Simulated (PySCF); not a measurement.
# Identify the compound

Molecular formula: C₅H₁₁NO₂Si. Simulated spectra:

¹H NMR (500 MHz, computed): δ 8.08 (s, 1H), 5.10 (s, 3H), 5.01 (q, 1H), 2.33 (s, 3H), 1.41 (d, 3H).

¹³C{¹H} NMR (computed): δ 187.4 (C), 165.4 (CH), 76.5 (CH), 31.5 (CH3), 19.0 (CH3).

All values are calculated (PySCF 2.14.0 with density-fitted response routines): NMR shieldings at PBE0/pcSseg-1/GIAO, coordinates at the GFN2-xTB level. Non-relativistic, no solvent model, fast rotation and ring inversion assumed for equivalent nuclei, a single conformation.

δ = σ(ref) − σ, references computed at the same level: ¹H, ¹³C against TMS.

Q: Choose the structure that fits.
A. CN[Si@H]1CCOC(=O)C1
B. CO[SiH2]C(=O)NC1CC1
C. CCO[SiH2]/N=C/C(C)=O
D. C/C(=N/[SiH3])[C@@H](C)OC=O

A: D. 

- Rings plus π bonds: 2 (no ring in the answer).
- 5 carbon signals for 5 carbons: no two carbons are equivalent.
- Carbon types of the structure: 1 × C, 2 × CH, 2 × CH3, leaving 3 H on heteroatoms.
- δC 187.4: C=N carbon.
- δC 165.4: ester carbonyl carbon; it is a carbonyl in resonance with an O or N lone pair, the region of acids, esters and amides.
- δC 76.5: sp3 CH bonded to O; pulled downfield by the heteroatom.
- δC 31.5, 19.0: methyl carbon; a saturated carbon with 1 carbon neighbour and no heteroatom attached.
- δH 5.01: hydrogen on an sp3 CH bonded to O; its carbon carries O, which withdraws density.

The others: CCO[SiH2]/N=C/C(C)=O has carbons computed at 205.2, 171.6, 62.2, 26.7, 20.6, with a different DEPT pattern; CN[Si@H]1CCOC(=O)C1 would give 8 signals for carbon-bound and other non-exchanging H, not 5; CO[SiH2]C(=O)NC1CC1 would give 4 carbon signals, not 5.

Shifts are as computed. Against solution values, carbons near 30 ppm lie about +3 ppm off and those near 130 ppm about +5 ppm. Of 1211 compounds with measured shifts, 218 miss one by over three times the rms of a fit or turn the order of signals round; such compounds aren't used in these exercises. No couplings were computed; multiplicities are counted from neighbouring protons, with m where these are inequivalent, close in shift, in a saturated or five-membered ring or joined by F or P, and br s for small geminal =CH2 splittings.

Timing: 4 timed runs behind this (PBE0/pcSseg-1 NMR shielding; inputs of 20 atoms) took 37 s to 1.8 min of wall time each, on one thread of Arm Neoverse N1 or Arm Neoverse V2. The hosts were shared, so the times are rough.
